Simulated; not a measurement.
`C[CH](C)[GaH2]` + H₂O → `C[CH](O)[GaH2]` + CH₄ at 400 K and 1 bar (formal hydrolysis of a C–C bond).

Calculated with an electronic-structure code (gas phase, PBE0-D4/def2-TZVP geometries, no zero-point term in ΔE). CBS: MP2 limit from def2 TZ/QZ plus the TZ coupled-cluster correction, frozen cores. This one scheme is used for every species. For Ga outer-core shells are correlated without core-valence functions, which leaves a few kJ/mol of doubt a bond. Scalar relativity is left out up to krypton. Each species was taken in one conformer, which may not be the lowest. Close contacts that the SMILES don't draw, and that count in the energies: Ga···O 2.32 Å in `C[CH](O)[GaH2]`.

```
         species  CCSD(T)/CBS energy (Eh)  H − E (kJ/mol)  S (J/(mol·K))
`C[CH](C)[GaH2]`              -2043.49535           310.6          384.2
             H₂O                -76.37941            69.8          198.6
`C[CH](O)[GaH2]`              -2079.39695           248.2          366.4
             CH₄                -40.46206           131.3          197.2
```

H − E and S are ideal-gas, rigid-rotor, harmonic terms from PBE0-D4/def2-TZVP, for one conformer and one mirror image of each species. 1 Eh = 2625.50 kJ/mol, R = 8.31446 J/(mol·K).

Q: By hand: ΔE, ΔH, ΔS and ΔG.

A: ΔE = (-2079.39695) + (-40.46206) − (-2043.49535) − (-76.37941) = 0.01575 Eh = 41.4 kJ/mol. Δ(H − E) = 248.2 + 131.3 − 310.6 − 69.8 = -0.9, so ΔH = 40.5 kJ/mol. ΔS = 366.4 + 197.2 − 384.2 − 198.6 = -19.2 J/(mol·K). ΔG = 40.5 − 400 × (-19.2)/1000 = 48.2 kJ/mol.

Q: By hand: the equilibrium constant, and the temperature at which ΔG would vanish if ΔH and ΔS stayed fixed.

A: log₁₀ K = −ΔG/(RT ln 10) = -6.3. ΔH and −TΔS have one sign here, so there is no such temperature.

ΔH outweighs TΔS. A doubt of 5 kJ/mol in ΔE shifts log₁₀ K by 0.7 here. Other conformers and mirror images would add mixing entropy, several J/(mol·K) or more a flexible species. Modes under 60 cm⁻¹, often nearly free rotors, make the harmonic entropy too high. These are equilibria of isolated gas molecules and say nothing of rates. Largest T1 diagnostic: 0.013 (customary marks: 0.02 for closed shells, 0.045 for open ones).

Wall-clock times of runs on species here (3 to 13 atoms): PBE0-D4/def2-TZVP relaxation (4 runs), 0.8 s to 1.8 min each on 2 to 4 threads, plus one NVIDIA H100 GPU for one of the runs; PBE0-D4/def2-TZVP vibrational analysis (4 runs), 0.8 s to 2.5 min each on 2 to 4 threads, plus one NVIDIA H100 GPU for one of the runs. They ran on AMD EPYC 7R13 or Arm Neoverse V2 (where recorded). Some hosts and some GPUs were shared, and the program was a development build.
